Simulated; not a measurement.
Reactions of `BN([SiH3])C=C`.

Computed with an electronic-structure code on PBE0-D4/def2-TZVP structures; ΔE is electronic, products minus reactants. CCSD(T)/CBS is the MP2 limit (def2-TZVPP, def2-QZVPP) plus CCSD(T) − MP2 in def2-TZVPP, frozen cores. This one scheme is used for every species. DFT in def2-TZVPP. def2 core potentials past Kr. For Hf, Sn outer-core shells are correlated without core-valence functions, which leaves a few kJ/mol of doubt a bond. One conformer a species, not always the lowest.

```csv
reaction,revPBE-D4 (kJ/mol),RPA@PBE/def2-TZVPP (kJ/mol),ωB97M-V (kJ/mol),CCSD(T)/CBS(def2) (kJ/mol)
`BN([SiH3])C=C` + `C[O][Hf]([NH2])([OH])[OH]` → `C[O][Hf]([NH2])([OH])[O][SiH3]` + `BNC=C`,-79,-90,-86,-86
`BN([SiH3])C=C` + `[SiH3][SnH3]` → `[BH2][SnH2][SiH3]` + `C=CN[SiH3]`,142,145,148,143
`BN([SiH3])C=C` + `B1N[SiH2]1` → `BN1B[SiH2]1` + `C=CN[SiH3]`,47,48,47,49
`BN([SiH3])C=C` + `O[Si]O[SiH3]` → `[SiH3]O[Si]O[SiH3]` + `BNC=C`,-56,-61,-62,-62
`BN([SiH3])C=C` + `B/C=N/C` → `BC=NB` + `C=CN(C)[SiH3]`,6,34,22,28
`BN([SiH3])C=C` + `O[SiH3]` → `BO[SiH3]` + `C=CN[SiH3]`,0,-4,-5,-1
```

Largest T1 diagnostic: 0.017, for `BC=NB`.

Wall-clock times of runs on species here: PBE0-D4/def2-TZVP vibrational analysis (16 runs), 22 s to 3.8 min each. They ran on 2 to 4 threads of various AMD EPYC, Arm Neoverse and Intel Xeon processors (where recorded), plus one NVIDIA H100 GPU for 4 of the runs. Some shared hosts and GPUs; development build.
